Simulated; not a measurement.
Problem. Charge is removed step by step from the 4p3/2 level of neutral darmstadtium, starting from [Ar] 3d10 4s2 4p(1/2: 2, 3/2: 4) 4d10 4f14 5s2 5p6 5d10 5f14 6s2 6p6 6d9 7s1. Code: a radial shooting solver on a logarithmic mesh with Libxc functionals. Model: Dirac Kohn-Sham, PBEsol, spin-unpolarised, spherical densities, finite nucleus; open shells fill j = l - 1/2 first; Fermi nuclear charge, rms radius 6.05 fm (estimated from 0.836 A^(1/3) + 0.57 fm). At the starting occupation the eigenvalue is -1857.3 eV. Estimate the energy to remove one whole electron from this level, the eigenvalue at the end, and how far E(n) bends from a straight line.

Solution. Delta-SCF 1878.4 eV; final eigenvalue -1899.8 eV; the deviation from the straight line is -5.320 eV at 0.5 electron removed, the largest on the grid computed. Slater's transition state (half an electron removed) gives 1878.2 eV. Integrating minus the eigenvalue over the occupation (Janak's theorem) gives 1878.4 eV. The mean slope of the eigenvalue, de/dn, is 42.5 eV per electron.

Timing: 5 timed runs behind this needed 0.16 s of wall time each, on one thread (processor not recorded).
